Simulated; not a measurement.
Consider the ligand exchange at the Al–C bond: `N=[CH][AlH][CH2][SiH3]` + HBr → `[SiH3][CH2][AlH][Br]` + `C=N`.

Calculated with an electronic-structure code (gas phase, PBE0-D4/def2-TZVP geometries, no zero-point term in ΔE). CBS: MP2 limit from def2 TZ/QZ plus the TZ coupled-cluster correction, frozen cores. This one scheme is used for every species. Functionals use def2-TZVPP. For Br outer-core shells are correlated without core-valence functions, which leaves a few kJ/mol of doubt a bond. Scalar relativity is left out up to krypton. One conformer a species, not always the lowest.

```csv
species,ωB97M-V energy (Eh)
`N=[CH][AlH][CH2][SiH3]`,-667.62648
HBr,-2574.60884
`[SiH3][CH2][AlH][Br]`,-3147.67992
`C=N`,-94.62411
```

(1) Work out ΔE.

Largest T1 diagnostic among the species: 0.012.

Answers

(1) ΔE = (-3147.67992) + (-94.62411) − (-667.62648) − (-2574.60884) = -0.06871 Eh = -180.4 kJ/mol. CCSD(T)/CBS gives -183.3 kJ/mol.

In def2-TZVPP, CCSD(T) changes the Hartree–Fock value by +20.2 kJ/mol (the triples alone add +2.9 kJ/mol) and MP2 changes it by +13.9 kJ/mol. From PBE to PBE0 (25 % exact exchange), in def2-TZVPP and without D4, ΔE moves by −8.3 kJ/mol.

Wall-clock times of runs on species here (2 to 13 atoms): PBE0-D4/def2-TZVPP single point (4 runs), 0.5 to 4.4 s each; CCSD(T)/def2-TZVPP single point (4 runs), 0.89 s to 2.7 min each. They ran on 2 to 4 threads of various AMD EPYC, Arm Neoverse and Intel Xeon processors (where recorded). Some hosts were shared with other jobs. The program was a development build.
